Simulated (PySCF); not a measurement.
C7H11Pt (SMILES [CH3][Pt+][CH3].c1cc[cH-]c1), doublet, geometry from GFN2-xTB (such geometries of metal compounds can be far from the true shape) (the multiplicity is a formal guess) (core potentials on Pt). Base run: DF-B3LYP/def2-SVP run with PySCF.

Input for PySCF:
```python
from pyscf import gto, scf, dft

mol = gto.M(
    atom='''
Pt    0.20309142    0.25703148    0.01107343
C    -0.11108520   -2.05712771    0.16480174
C    -0.57653382   -1.64765407   -1.11450172
C    -1.68116944   -0.77821463   -0.92151692
C    -1.90488482   -0.65968000    0.46143828
C    -0.92700443   -1.45500662    1.13684813
H     0.64067802   -2.80839181    0.34652816
H    -0.22510024   -2.02257522   -2.06370744
H    -2.32308528   -0.39793294   -1.69981906
H    -2.73948815   -0.16097385    0.92923378
H    -0.90706551   -1.65628068    2.19660729
C     2.05219959    0.63993356    0.76777193
H     2.25671898   -0.14538813    1.50368604
H     2.17101899    1.60943902    1.25547314
H     2.80832471    0.57244803   -0.02238250
C     0.16937859    2.17911491   -0.65510413
H    -0.33491757    2.79805450    0.09733155
H    -0.44165060    2.18752404   -1.56458911
H     1.12803306    2.64742867   -0.88051374
''',
    basis='def2-svp',
    ecp={'Pt': 'def2-svp'},
    spin=1,
    verbose=4,
)

mf = dft.UKS(mol)
mf.xc = 'b3lyp'
mf = mf.density_fit(auxbasis='def2-universal-jkfit')
mf.kernel()
```

The base run was repeated with changes; each row names its change, and settings that it needs were set with it.

```
change              basis functions      E (Eh)  HOMO (eV)  dipole (D)  core-seconds (rough)
------------------  ---------------  ----------  ---------  ----------  --------------------
base                            185  -392.50231      -5.40        2.28                    80
basis = LANL2DZ                   …           …      -5.40           …                    60
basis = def2-SV(P)              145  -392.46626      -5.43        2.34                    60
```

Q: Some entries are withheld; supply them.

A: 
- basis = LANL2DZ, basis functions: 107
- basis = LANL2DZ, E (Eh): -392.42133
- basis = LANL2DZ, dipole (D): 2.19

Totals compare only among sets that treat the same electrons; sets with core potentials leave the core out.

Open shells are given as the SCF converged; they aren't shown to be the lowest states, and a large step between rows can be another state.
